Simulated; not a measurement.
Lv33+, configuration [Hg] 6p3 (not the ground configuration).

All-electron calculation, Dirac Kohn-Sham, BLYP, spin-unpolarised, spherical densities, point nucleus; open shells fill j = l - 1/2 first. Program: a radial shooting solver on a logarithmic mesh with Libxc functionals.

Energy parts (eV):
total: -1415822.68
kinetic: 2208773.57
electron-nucleus: -4013264.37
Hartree: 408272.72
exchange-correlation: -19604.61

Orbitals (lengths in bohr, moments of r in powers of bohr; r(90%) holds 90 % of the orbital's charge):
| orbital | occ. | eigenvalue (eV) | r(90%) | small-component weight |
|---|---|---|---|---|
| 1s1/2 | 2 | -214604.1 | 0.0174 | 2.31e-01 |
| 2s1/2 | 2 | -45259.60 | 0.0604 | 5.75e-02 |
| 2p1/2 | 2 | -43854.45 | 0.0507 | 5.76e-02 |
| 2p3/2 | 4 | -30404.79 | 0.0699 | 4.19e-02 |
| 3s1/2 | 2 | -12964.99 | 0.148 | 2.02e-02 |
| 3p1/2 | 2 | -12358.94 | 0.141 | 2.01e-02 |
| 3p3/2 | 4 | -9076.830 | 0.176 | 1.54e-02 |
| 3d3/2 | 4 | -8270.624 | 0.155 | 1.53e-02 |
| 3d5/2 | 6 | -7744.037 | 0.164 | 1.44e-02 |
| 4s1/2 | 2 | -4470.589 | 0.305 | 7.99e-03 |
| 4p1/2 | 2 | -4187.644 | 0.303 | 7.87e-03 |
| 4p3/2 | 4 | -3230.707 | 0.366 | 6.07e-03 |
| 4d3/2 | 4 | -2836.102 | 0.360 | 5.84e-03 |
| 4d5/2 | 6 | -2689.019 | 0.376 | 5.50e-03 |
| 4f5/2 | 6 | -2176.707 | 0.354 | 5.15e-03 |
| 4f7/2 | 8 | -2132.348 | 0.361 | 5.01e-03 |
| 5s1/2 | 2 | -1879.740 | 0.574 | 3.26e-03 |
| 5p1/2 | 2 | -1751.857 | 0.584 | 3.15e-03 |
| 5p3/2 | 4 | -1445.566 | 0.685 | 2.49e-03 |
| 5d3/2 | 4 | -1268.530 | 0.711 | 2.30e-03 |
| 5d5/2 | 6 | -1222.706 | 0.736 | 2.19e-03 |
| 6s1/2 | 2 | -990.5744 | 0.985 | 1.50e-03 |
| 6p1/2 | 2 | -931.7424 | 1.01 | 1.44e-03 |
| 6p3/2 | 1 | -812.6083 | 1.15 | 1.20e-03 |

The highest occupied level is 6p3/2 at -812.61 eV. Summed over all electrons, <r^2> = 10.26 bohr^2, which gives a Langevin (diamagnetic) susceptibility term of -8.12 x 10^-6 cm^3/mol. The density falls to 0.001 e/bohr^3 at r = 1.61 bohr.

Time and hardware: the run behind this took 0.2 s on one thread (processor not recorded).
